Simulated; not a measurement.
Program: an electronic-structure code. Geometries: PBE0-D4/def2-TZVP. ΔE: electronic, gas phase. CCSD(T)/CBS adds triple-zeta CCSD(T) − MP2 to the extrapolated MP2 energy (def2 sets, frozen cores). This one scheme is used for every species. Functionals use def2-TZVPP. B3LYP here is the variant with VWN-RPA as its local correlation; programs differ in this. One conformer a species, not always the lowest.

Reaction (cleavage of the B–Si bond): `F[SiH2]BC[SiH3]` + H₂S → `[SiH3]CBS` + `F[SiH3]`

`F[SiH2]BC[SiH3]`:

Z-matrix (Å, degrees):
```
Si
B 1 2.010
F 1 1.609 2 113.1
H 1 1.491 2 112.3 3 -121.3
H 1 1.493 2 109.3 3 119.4
C 2 1.531 1 120.4 3 161.7
H 2 1.200 1 120.6 3 -16.0
Si 6 1.904 2 104.3 1 -97.1
H 6 1.095 2 115.1 1 150.5
H 6 1.094 2 116.9 1 18.5
H 8 1.485 6 108.2 2 172.0
H 8 1.486 6 111.1 2 52.6
H 8 1.484 6 110.2 2 -68.3
```

H₂S:

Cartesian coordinates in Å:
```
S -0.495 -0.198 0.315
H 0.808 -0.511 0.341
H -0.313 0.709 -0.656
```

`[SiH3]CBS`:

```xyz
11

Si    0.308    1.197   -0.841
C     0.725   -0.367    0.129
B    -0.530   -1.268    0.204
S    -1.747   -1.221    1.505
H    -0.674    2.016   -0.084
H     1.539    2.003   -1.058
H    -0.276    0.856   -2.165
H     1.096   -0.036    1.104
H     1.540   -0.851   -0.418
H    -0.805   -2.036   -0.671
H    -1.177   -0.292    2.295
```

`F[SiH3]`:

Z-matrix (Å, degrees):
```
Si
F 1 1.600
H 1 1.482 2 108.3
H 1 1.482 2 108.3 3 -120.0
H 1 1.482 2 108.3 3 120.0
```

Question: Is it downhill or uphill in electronic energy at CCSD(T)/CBS, and by how much? (An estimate is asked.)

Answer: The calculation gave: Downhill: ΔE = -1.19 eV.

Question: What do these levels give: PBE-D4, r2SCAN-D4, PBE0-D4, B3LYP-D4, ωB97X-V, PBE, r2SCAN, HF/def2-TZVPP, CCSD/def2-TZVPP, CCSD(T)/def2-TZVPP, MP2/CBS(def2), CCSD/CBS(def2)? (An estimate is asked.)

Answer: The calculation gave: PBE-D4 -1.13, r2SCAN-D4 -1.20, PBE0-D4 -1.15, B3LYP-D4 -1.17, ωB97X-V -1.16, PBE -1.14, r2SCAN -1.20, HF/def2-TZVPP -1.22, CCSD/def2-TZVPP -1.18, CCSD(T)/def2-TZVPP -1.20, MP2/CBS(def2) -1.28, CCSD/CBS(def2) -1.17 eV.

Largest T1 diagnostic among the species: 0.013.

Wall-clock times of runs on species here (3 to 13 atoms): PBE-D4/def2-TZVPP single point (4 runs), 0.2 to 4.2 s each; PBE0-D4/def2-TZVPP single point (4 runs), 0.25 to 4.9 s each; r2SCAN-D4/def2-TZVPP single point (4 runs), 0.45 to 8 s each; wB97X-V/def2-TZVPP single point (4 runs), 0.45 to 13 s each; PBE0-D4/def2-TZVP relaxation (4 runs), 0.6 to 67 s each; CCSD(T)/def2-TZVPP single point (4 runs), 0.3 s to 7.6 min each. They ran on 2 to 4 threads of Arm Neoverse V1 (where recorded). Some hosts were shared, so the times are rough. The program was a development build.
